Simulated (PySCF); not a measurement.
**Radial density of No⁸⁶⁺ (nobelium, charge +86)**

B2PLYP, [Ne] 3s2 3p4, high-spin 3P determinant. All numbers are calculated (PySCF 2.14, scalar relativity by spin-free X2C-1e, in an uncontracted even-tempered set (16 s from 32 bohr⁻², ratio 2.5; 13 p from 42 bohr⁻², ratio 2.5; 4 d from 160 bohr⁻², ratio 2.7; 4 f from 250 bohr⁻², ratio 2.7)).

| r (bohr) | 4πr²ρ (e/bohr) | 4πr²(ρα − ρβ) |
| --- | --- | --- |
| 0.0150 | 125.0 | 5.1950 |
| 0.0253 | 164.7 | 8.3377 |
| 0.0426 | 166.9 | 2.7578 |
| 0.0716 | 69.45 | 4.6124 |
| 0.120 | 63.49 | 19.8480 |
| 0.202 | 9.511 | 3.4097 |
| 0.341 | 0.06199 | 0.0235 |

Densities and radii are taken from the X2C orbitals without a picture-change correction, which distorts them close to the nucleus.

Spin-orbit coupling is strong in this species (close to jj coupling), so the high-spin LS determinant is a model state, not a physical level.
